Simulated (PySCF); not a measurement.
Part of a log for `C=C[BH2-]C`: ground state, then the species with a core hole.

Theory: delta-SCF UKS SCAN, pcX-2 on the ionised atom, pcseg-1 elsewhere, spin-free X2C in PySCF 2.14.0. Atoms in this output count from 0. The cycles run on a coarse integration grid; for E(ground) and E(ion) the exchange–correlation energy is redone on a finer one, so they differ from the last cycle, and only they enter the binding energy.

Coordinates (Å, GFN2-xTB):
```
C      2.015274     0.102266     0.576054
C      0.701602     0.006008     0.718390
B     -0.367709    -0.671252    -0.285803
C     -1.564940     0.427125    -0.599328
H      2.684906     0.568133     1.304348
H      2.515784    -0.290305    -0.300253
H      0.295172     0.433897     1.642259
H     -0.853029    -1.648019     0.280619
H      0.163433    -1.028995    -1.327073
H     -2.342279     0.012507    -1.249065
H     -1.182069     1.322016    -1.099744
H     -2.064947     0.765935     0.313568
```

```
ground state, core basis on atom 1 (C), 127 functions
  cycle   1  E = -143.94189832  |g| = 6.24e-02
  cycle   2  E = -143.94117735  |g| = 5.90e-02
  cycle   3  E = -143.94171250  |g| = 3.85e-02
  cycle   4  E = -143.94211869  |g| = 5.72e-03
  cycle   5  E = -143.94212904  |g| = 5.35e-04
  cycle   6  E = -143.94212784  |g| = 1.16e-04
  E(ground) = -143.94767714 Eh
hole in C 1s of atom 1
  cycle   1  E = -132.91294660  |g| = 1.51e+00
  cycle   2  E = -131.99151075  |g| = 1.94e+00
  cycle   3  E = -133.41685612  |g| = 3.96e-01
  cycle   4  E = -133.47766555  |g| = 1.62e-01
  ...
  cycle  11  E = -133.49291055  |g| = 1.44e-03
  cycle  12  E = -133.49291568  |g| = 7.09e-04
  cycle  13  E = -133.49291601  |g| = 3.08e-04
  E(ion) = -133.49811751 Eh   <S^2> = 0.8594   hole on atom = 1.000
```

Problem. What is the C 1s binding energy of atom 1?

Solution. (-133.498118 − (-143.947677)) Eh × 27.2114 eV/Eh = 284.35 eV, for the alkene CH carbon.

```
ground state, core basis on atom 0 (C), 127 functions
  cycle   1  E = -143.77245151  |g| = 7.07e-01
  cycle   2  E = -143.58215978  |g| = 1.06e+00
  cycle   3  E = -143.93564960  |g| = 1.61e-01
  cycle   4  E = -143.94180561  |g| = 6.87e-02
  cycle   5  E = -143.94300882  |g| = 1.17e-02
  cycle   6  E = -143.94304485  |g| = 4.98e-03
  cycle   7  E = -143.94305138  |g| = 1.36e-03
  cycle   8  E = -143.94305343  |g| = 2.57e-04
  E(ground) = -143.94877839 Eh
hole in C 1s of atom 0
  cycle   1  E = -132.90293058  |g| = 1.51e+00
  cycle   2  E = -131.64186367  |g| = 2.02e+00
  cycle   3  E = -133.32950648  |g| = 5.02e-01
  cycle   4  E = -133.41313698  |g| = 3.38e-01
  ...
  cycle   9  E = -133.48470283  |g| = 1.64e-03
  cycle  10  E = -133.48470586  |g| = 6.07e-04
  cycle  11  E = -133.48470636  |g| = 1.77e-04
  E(ion) = -133.48997213 Eh   <S^2> = 0.7760   hole on atom = 1.000
```

Problem. What is the C 1s binding energy of atom 0?

Solution. (-133.489972 − (-143.948778)) Eh × 27.2114 eV/Eh = 284.60 eV, for the terminal =CH2 carbon.

```
ground state, core basis on atom 3 (C), 127 functions
  cycle   1  E = -143.94081398  |g| = 5.73e-02
  cycle   2  E = -143.94074522  |g| = 2.21e-02
  cycle   3  E = -143.94071110  |g| = 2.46e-02
  cycle   4  E = -143.94087305  |g| = 3.39e-03
  cycle   5  E = -143.94087580  |g| = 3.22e-04
  E(ground) = -143.94611731 Eh
hole in C 1s of atom 3
  cycle   1  E = -132.92804206  |g| = 1.50e+00
  cycle   2  E = -132.35584038  |g| = 1.74e+00
  cycle   3  E = -133.44958968  |g| = 3.26e-01
  cycle   4  E = -133.47216740  |g| = 1.99e-01
  ...
  cycle   8  E = -133.49530734  |g| = 1.32e-03
  cycle   9  E = -133.49530871  |g| = 7.12e-04
  cycle  10  E = -133.49531031  |g| = 4.45e-04
  E(ion) = -133.49970919 Eh   <S^2> = 0.7673   hole on atom = 1.000
```

Problem. What is the C 1s binding energy of atom 3?

Solution. (-133.499709 − (-143.946117)) Eh × 27.2114 eV/Eh = 284.26 eV, for the sp3 carbon bound to boron.

```
ground state, core basis on atom 2 (B), 127 functions
  cycle   1  E = -143.93329914  |g| = 5.01e-02
  cycle   2  E = -143.93298949  |g| = 4.05e-02
  cycle   3  E = -143.93321827  |g| = 2.96e-02
  cycle   4  E = -143.93346215  |g| = 7.46e-03
  cycle   5  E = -143.93347969  |g| = 5.14e-04
  cycle   6  E = -143.93347992  |g| = 1.94e-04
  E(ground) = -143.94048458 Eh
hole in B 1s of atom 2
  cycle   1  E = -136.61511744  |g| = 1.18e+00
  cycle   2  E = -136.05185032  |g| = 1.47e+00
  cycle   3  E = -136.98564291  |g| = 3.16e-01
  cycle   4  E = -137.00171882  |g| = 2.63e-01
  ...
  cycle  13  E = -137.04137030  |g| = 8.07e-04
  cycle  14  E = -137.04137077  |g| = 5.30e-04
  cycle  15  E = -137.04137387  |g| = 2.08e-04
  E(ion) = -137.04946329 Eh   <S^2> = 0.7827   hole on atom = 1.000
```

Problem. What is the B 1s binding energy of atom 2?

Solution. (-137.049463 − (-143.940485)) Eh × 27.2114 eV/Eh = 187.51 eV, for the four-coordinate boron.

The ground state is recomputed for each atom, because the flexible core basis sits on the ionised atom alone; energies of different blocks can't be mixed. The unrestricted hole states depart most from a pure doublet (⟨S²⟩ = 0.75; over 0.85 named) for atom 1 (0.86), which makes this value less certain. The species carries charge -1, so core ionisation leaves a neutral species. The basis sets have no added diffuse functions. The structure is a single GFN2-xTB conformer in the gas phase; no vibrational or solvent corrections.

Conformer computed: `[CH2:1]=[CH:2][BH2-:3][CH3:4]`: C1–C2–B3–C4 -127°.
Labels such as C1 count atoms from 1, the log's own numbers from 0.

Cost: the PySCF run behind this (12 atoms in its input) took 39 s of wall time on one thread of Intel Xeon at 2.7 GHz, with a peak memory of 0.45 GiB. The host was shared with other jobs.
